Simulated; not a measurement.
Born–Oppenheimer molecular dynamics of C₂H₈FNSi (13 atoms, charge 0, multiplicity 1). It starts from a relaxed structure.

The calculation used an electronic-structure code, UKS PBE0-D4/STO-3G.

| Quantity | Value |
| --- | --- |
| ensemble | NVT, Langevin thermostat |
| time step | 0.5 fs |
| steps asked | 209 |
| set temperature | 3000 K |
| friction | 0.05 /fs |
| masses | H 10 u |
| seed | 248807 |

Frames 2.5 fs apart, positions in Å, forces in eV/Å.

Velocities at 70.0 fs (Å/ps):

```
N -0.07 -6.34 -15.28
C 7.75 -0.98 3.15
F 10.93 22.77 -16.75
C 8.60 2.59 -3.54
Si 7.14 13.03 -5.83
H 10.18 -21.73 6.01
H -10.37 -16.77 2.42
H 10.37 11.81 3.49
H 7.01 -7.29 -12.54
H -30.91 -2.36 -10.02
H -15.71 20.12 7.98
H 6.36 11.75 -9.32
H 0.64 -13.86 1.10
```

```xyz
13
Properties=species:S:1:pos:R:3:forces:R:3 time_fs=70.0 energy_less_start_eV=3.795 T=2097
N 1.208 0.628 1.862 0.82 -2.63 -3.20
C 0.517 -0.076 0.660 -1.05 -5.47 4.78
F 1.439 -1.182 0.272 -1.26 3.13 -0.65
C -0.249 0.890 -0.196 -5.52 -7.92 0.71
Si -0.894 -0.151 -1.528 2.09 -0.30 -5.55
H 0.740 0.329 2.709 -1.00 -0.34 1.56
H 1.008 1.599 1.708 -0.58 2.48 0.17
H -0.411 -0.799 0.981 2.23 1.82 0.40
H 0.300 1.569 -0.477 6.27 9.56 -3.48
H -1.234 1.100 0.160 -0.09 1.40 1.98
H -2.024 0.014 -2.464 1.18 1.74 -0.21
H -1.657 -1.028 -0.936 -1.77 -3.89 3.12
H 0.289 -0.778 -2.204 -1.31 0.42 0.37
13
Properties=species:S:1:pos:R:3:forces:R:3 time_fs=72.5 energy_less_start_eV=3.116 T=3132
N 1.217 0.610 1.816 0.52 -3.95 0.58
C 0.535 -0.089 0.676 -1.69 -3.73 2.74
F 1.467 -1.119 0.231 -1.05 2.21 -0.64
C -0.248 0.884 -0.204 -4.65 -4.47 0.88
Si -0.873 -0.129 -1.547 1.46 -0.82 -5.55
H 0.789 0.277 2.730 0.30 0.28 -0.67
H 0.992 1.562 1.732 -0.92 3.82 -0.09
H -0.376 -0.760 0.998 1.65 0.87 0.56
H 0.332 1.581 -0.536 3.70 6.40 -2.04
H -1.307 1.089 0.143 2.24 1.08 1.20
H -2.070 0.083 -2.421 1.66 1.54 -0.18
H -1.630 -1.008 -0.950 -1.80 -3.95 3.06
H 0.300 -0.823 -2.187 -1.41 0.70 0.15
13
Properties=species:S:1:pos:R:3:forces:R:3 time_fs=75.0 energy_less_start_eV=2.782 T=3367
N 1.233 0.578 1.769 0.32 -2.76 4.71
C 0.558 -0.134 0.701 -2.33 -1.08 -0.17
F 1.504 -1.072 0.196 -0.82 1.14 -0.68
C -0.277 0.850 -0.213 0.21 0.83 -0.31
Si -0.859 -0.114 -1.583 0.52 -1.58 -4.76
H 0.835 0.233 2.778 1.24 0.85 -3.08
H 0.990 1.546 1.753 -0.79 2.76 -0.29
H -0.340 -0.725 1.004 0.52 -0.78 1.13
H 0.385 1.617 -0.604 -0.50 1.29 0.64
H -1.341 1.081 0.156 2.69 0.86 0.91
H -2.123 0.164 -2.347 1.94 1.32 -0.49
H -1.613 -1.002 -0.970 -1.53 -3.74 2.66
H 0.327 -0.856 -2.143 -1.47 0.90 -0.27
13
Properties=species:S:1:pos:R:3:forces:R:3 time_fs=77.5 energy_less_start_eV=3.340 T=2670
N 1.250 0.541 1.750 0.42 -0.39 7.21
C 0.580 -0.168 0.734 -2.06 0.24 -3.43
F 1.550 -1.030 0.147 -1.12 0.71 -0.31
C -0.297 0.821 -0.237 3.23 3.25 0.32
Si -0.851 -0.105 -1.616 -0.35 -2.17 -4.36
H 0.868 0.196 2.821 1.51 1.14 -4.18
H 1.007 1.541 1.756 -0.36 1.00 -0.33
H -0.302 -0.711 1.017 -0.66 -2.09 1.55
H 0.438 1.659 -0.651 -2.49 -1.16 1.82
H -1.333 1.073 0.177 2.41 0.84 0.70
H -2.178 0.250 -2.284 2.40 0.94 -0.57
H -1.592 -1.020 -0.996 -1.29 -3.42 2.22
H 0.364 -0.875 -2.098 -1.63 1.10 -0.63
13
Properties=species:S:1:pos:R:3:forces:R:3 time_fs=80.0 energy_less_start_eV=3.954 T=2315
N 1.257 0.503 1.757 0.37 2.60 7.21
C 0.593 -0.214 0.761 -0.38 2.17 -5.88
F 1.589 -0.997 0.099 -1.49 0.41 0.15
C -0.316 0.804 -0.270 4.51 3.75 1.64
Si -0.856 -0.101 -1.661 -0.60 -2.23 -3.48
H 0.901 0.160 2.829 1.23 1.34 -4.05
H 1.034 1.571 1.725 0.20 -1.88 -0.02
H -0.269 -0.706 1.030 -2.42 -3.53 1.98
H 0.476 1.683 -0.668 -3.26 -2.09 2.08
H -1.315 1.067 0.216 2.22 0.80 0.25
H -2.220 0.323 -2.250 2.63 0.50 -0.65
H -1.545 -1.054 -1.018 -1.27 -3.09 1.83
H 0.400 -0.884 -2.045 -1.73 1.25 -1.05
13
Properties=species:S:1:pos:R:3:forces:R:3 time_fs=82.5 energy_less_start_eV=4.097 T=1933
N 1.260 0.491 1.789 0.33 3.03 3.98
C 0.629 -0.250 0.755 -1.16 3.60 -4.86
F 1.605 -0.975 0.053 -1.05 -0.05 0.15
C -0.347 0.803 -0.307 5.27 3.52 2.71
Si -0.868 -0.088 -1.708 -1.16 -3.02 -2.11
H 0.937 0.119 2.804 0.60 1.53 -2.83
H 1.057 1.593 1.680 0.34 -3.17 0.72
H -0.256 -0.706 1.049 -1.94 -3.49 1.59
H 0.466 1.659 -0.699 -3.23 -1.83 2.09
H -1.303 1.096 0.252 2.19 0.55 -0.26
H -2.249 0.400 -2.208 2.60 0.14 -0.90
H -1.528 -1.069 -1.007 -0.84 -2.22 0.97
H 0.425 -0.880 -2.023 -1.94 1.42 -1.26
13
Properties=species:S:1:pos:R:3:forces:R:3 time_fs=85.0 energy_less_start_eV=3.951 T=2603
N 1.283 0.472 1.831 0.26 3.28 -0.66
C 0.658 -0.267 0.722 -1.69 4.22 -2.85
F 1.640 -0.964 0.021 -1.05 -0.11 0.14
C -0.351 0.842 -0.329 4.53 1.13 2.86
Si -0.886 -0.074 -1.744 -1.79 -2.94 -0.18
H 0.953 0.069 2.762 -0.25 1.24 -0.69
H 1.060 1.590 1.647 0.49 -3.88 1.61
H -0.247 -0.721 1.055 -0.75 -2.92 0.86
H 0.421 1.632 -0.727 -2.24 -0.57 1.92
H -1.262 1.094 0.322 2.07 0.71 -0.85
H -2.285 0.460 -2.184 2.69 -0.19 -1.01
H -1.519 -1.079 -0.988 -0.51 -1.37 0.30
H 0.403 -0.873 -2.019 -1.75 1.41 -1.47
13
Properties=species:S:1:pos:R:3:forces:R:3 time_fs=87.5 energy_less_start_eV=4.202 T=3649
N 1.327 0.453 1.885 0.98 4.48 -7.52
C 0.676 -0.271 0.684 -1.53 3.96 -1.07
F 1.675 -0.949 -0.007 -1.20 -0.06 0.17
C -0.345 0.884 -0.373 2.00 -2.04 4.84
Si -0.919 -0.062 -1.769 -2.26 -3.17 1.13
H 0.975 0.030 2.697 -2.26 -0.40 3.58
H 1.051 1.555 1.611 0.68 -3.92 2.63
H -0.237 -0.773 1.050 0.48 -1.90 0.10
H 0.345 1.610 -0.761 0.17 1.84 0.95
H -1.194 1.092 0.397 2.09 0.82 -1.82
H -2.302 0.514 -2.194 2.58 -0.44 -1.02
H -1.534 -1.089 -0.955 -0.22 -0.49 -0.34
H 0.353 -0.867 -2.029 -1.51 1.31 -1.62
13
Properties=species:S:1:pos:R:3:forces:R:3 time_fs=90.0 energy_less_start_eV=4.777 T=3232
N 1.364 0.458 1.909 1.00 3.42 -8.85
C 0.691 -0.259 0.657 -1.61 2.59 -0.42
F 1.709 -0.924 -0.024 -1.33 0.06 0.14
C -0.343 0.917 -0.412 -1.65 -6.18 7.74
Si -0.966 -0.049 -1.791 -1.87 -3.53 2.42
H 0.967 -0.006 2.673 -2.76 -0.40 3.83
H 1.046 1.499 1.562 0.51 -2.79 3.24
H -0.222 -0.848 1.041 1.60 -0.59 -0.54
H 0.276 1.576 -0.806 3.50 5.37 -0.80
H -1.120 1.077 0.482 2.09 1.06 -3.00
H -2.297 0.539 -2.208 1.90 -0.28 -1.22
H -1.575 -1.089 -0.933 0.03 0.09 -0.84
H 0.303 -0.842 -2.052 -1.41 1.17 -1.70
13
Properties=species:S:1:pos:R:3:forces:R:3 time_fs=92.5 energy_less_start_eV=4.767 T=2798
N 1.394 0.474 1.897 0.05 -1.08 -5.33
C 0.704 -0.259 0.631 -1.61 2.14 0.24
F 1.738 -0.887 -0.033 -1.05 -0.23 -0.32
C -0.360 0.944 -0.405 -2.70 -8.98 8.07
Si -1.004 -0.049 -1.799 -0.65 -3.20 3.62
H 0.923 -0.016 2.683 -1.25 1.39 0.93
H 1.059 1.414 1.522 -0.34 0.15 2.76
H -0.175 -0.910 1.052 1.80 0.06 -0.95
H 0.231 1.540 -0.855 5.30 7.08 -2.09
H -1.019 1.066 0.544 1.02 1.51 -2.80
H -2.250 0.567 -2.236 0.85 0.04 -1.49
H -1.590 -1.096 -0.936 -0.07 0.09 -0.97
H 0.288 -0.776 -2.077 -1.35 1.02 -1.67
13
Properties=species:S:1:pos:R:3:forces:R:3 time_fs=95.0 energy_less_start_eV=4.370 T=2261
N 1.421 0.463 1.881 -0.39 -3.83 -3.19
C 0.696 -0.258 0.597 -1.37 1.30 1.53
F 1.768 -0.835 -0.038 -0.86 -0.55 -0.94
C -0.364 0.934 -0.366 0.59 -7.08 4.39
Si -1.030 -0.051 -1.795 0.91 -3.29 4.41
H 0.892 -0.007 2.688 -0.39 2.07 -0.38
H 1.104 1.352 1.498 -1.03 2.60 2.03
H -0.127 -0.988 1.087 1.97 0.88 -1.63
H 0.228 1.542 -0.905 3.01 4.55 -0.34
H -0.919 1.064 0.586 -0.38 1.85 -1.57
H -2.206 0.572 -2.260 -0.21 0.56 -1.75
H -1.586 -1.104 -0.930 -0.22 -0.07 -1.08
H 0.301 -0.706 -2.106 -1.63 0.99 -1.47
13
Properties=species:S:1:pos:R:3:forces:R:3 time_fs=97.5 energy_less_start_eV=3.863 T=2084
N 1.460 0.431 1.859 -1.54 -2.17 -2.94
C 0.682 -0.258 0.563 -1.40 0.56 2.98
F 1.764 -0.799 -0.050 -0.21 -0.93 -1.77
C -0.363 0.914 -0.336 3.61 -4.17 0.68
Si -1.034 -0.062 -1.777 1.18 -3.08 4.48
H 0.886 0.032 2.692 -0.09 1.89 -0.84
H 1.139 1.354 1.478 -0.35 1.42 2.32
H -0.085 -1.070 1.107 1.92 1.76 -2.16
H 0.233 1.598 -0.947 0.50 1.48 2.04
H -0.871 1.070 0.606 -1.22 1.95 -0.56
H -2.163 0.563 -2.296 -0.64 0.80 -1.79
H -1.585 -1.106 -0.908 -0.25 -0.24 -1.17
H 0.299 -0.647 -2.143 -1.51 0.75 -1.27
```

Of the whole run (104 fs, mean temperature of the second half 2668 K): The mean temperature of the second half is 11 % below the set value. A run of 0.1 ps of so small a system gives no equilibrium averages. Limits of this set-up: minimal basis.

The run took 13 min on 1 thread of Arm Neoverse V1, on a shared host, peak memory 0.14 GiB.
